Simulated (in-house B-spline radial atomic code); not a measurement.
BSE on G0W0@HF excitations of Rf4+

Method: BSE on G0W0@HF. Computed with a B-spline radial code for spherical atoms: linear response of the closed shell [Rn] 5f14 with a statically screened interaction on G0W0 levels; scalar-relativistic (spin-free one-electron X2C), finite nucleus, no spin-orbit coupling, no double excitations, S, P, D and F terms only; shells from n = 4 respond. Only terms of natural parity with L up to 3 were computed.

Spin-orbit coupling is strong here, so these LS terms don't match observed levels.

Command:
```bash
python run_td.py task.json out
```
Settings (radii: box in bohr, nucleus in fm):
```
Z                        104
electrons                100
configuration            [Rn] 5f14
hamiltonian              x2c
method                   bse
box_radius               19.1
rms_radius               5.95324
intervals                70
```

Time taken, with all properties: 15 s on 1 thread of Arm Neoverse N1, with other jobs on the host.

The lowest states, in the order of their Tamm-Dancoff energies; the method's threshold (minus the highest G0W0 level) is 65.16 eV. Labels give the largest channel, * marks a mixed state, and oscillator strengths are full-response dipole values. Energies in eV:

```
     state  full response  Tamm-Dancoff  oscillator strength
5f → 6d 3P         19.997        20.061                    -
5f → 6d 3F         21.232        21.263                    -
5f → 6d 1F         21.935        21.947                    -
5f → 7s 3F              ?             ?                    -
5f → 6d 1P              ?             ?                    ?
5f → 7s 1F         22.967        22.974                    -
5f → 7p 3D          32.83         32.84                    -
5f → 7p 1D          33.18         33.20                    -
6p → 6d 3P          35.42         35.49                    -
6p → 6d 3F          36.42         36.48                    -
6p → 6d 1F          38.15         38.19                    -
6p → 7s 3P          38.38         38.39                    -
6p → 7s 1P          38.85         38.88                0.367
```

Problem. Where does 5f → 6d 1P lie?

Solution. At 22.603 eV in full response, 22.929 eV in Tamm-Dancoff, oscillator strength 0.338.

Problem. Where does 5f → 7s 3F lie?

Solution. At 22.744 eV in full response, 22.751 eV in Tamm-Dancoff.

Problem. How large is the singlet-triplet splitting of 5f → 6d (F terms) in Tamm-Dancoff?

Solution. 0.683 eV, from the unrounded values.

Problem. What polarisabilities and dispersion coefficient does the method give?

Solution. Dipole 4.252 bohr³, quadrupole 6.641 bohr⁵, C6 26.46 hartree·bohr⁶ for two such species.
